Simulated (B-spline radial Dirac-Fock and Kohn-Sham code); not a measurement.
Level of theory: ΔSCF Dirac-Fock with Breit, self-energy and vacuum polarisation, finite nucleus, configuration average; a radial finite-basis atomic code. Correlation and solid-state effects are left out.

Question: Identify the element and charge state from the binding energies below (tabulated ground configuration; the least bound level is included).

| level | binding energy (eV) |
| --- | --- |
| L3 | 12870.6 |
| M2 | 3631.9 |
| M3 | 3172.8 |
| N4 | 617.2 |
| O2 | 286.1 |
| O3 | 262.5 |
| O4,5 | 195.1 |

Answer: Tl¹¹⁺: Z = 81 with 70 electrons, [Xe] 4f14 5d2.

Question: An atom or ion in its tabulated ground configuration has these computed binding energies (the last is its least bound level). Which is it?

```csv
level,binding energy (eV)
2p1/2,23108.1
3p1/2,6378.1
4s,2356.8
4d3/2,1637.8
4d5/2,1588.4
4f7/2,1212.1
5p,937.3
```

Answer: Pu²⁹⁺: Z = 94 with 65 electrons, [Kr] 4d10 4f14 5s2 5p3.

Question: Identify the element and charge state from the binding energies below (tabulated ground configuration; the least bound level is included).

```tsv
level	binding energy (eV)
1s	28979.7
2s	6703.6
2p	6443.6
```

Answer: Ag⁴¹⁺: Z = 47 with 6 electrons, [He] 2s2 2p2. The hydrogen-like estimate √(E/Ry) = 46.2 for the K level lies 0.8 below Z (screening lowers it, relativity raises it); the outermost level, at 6443.6 eV, points to the charge.
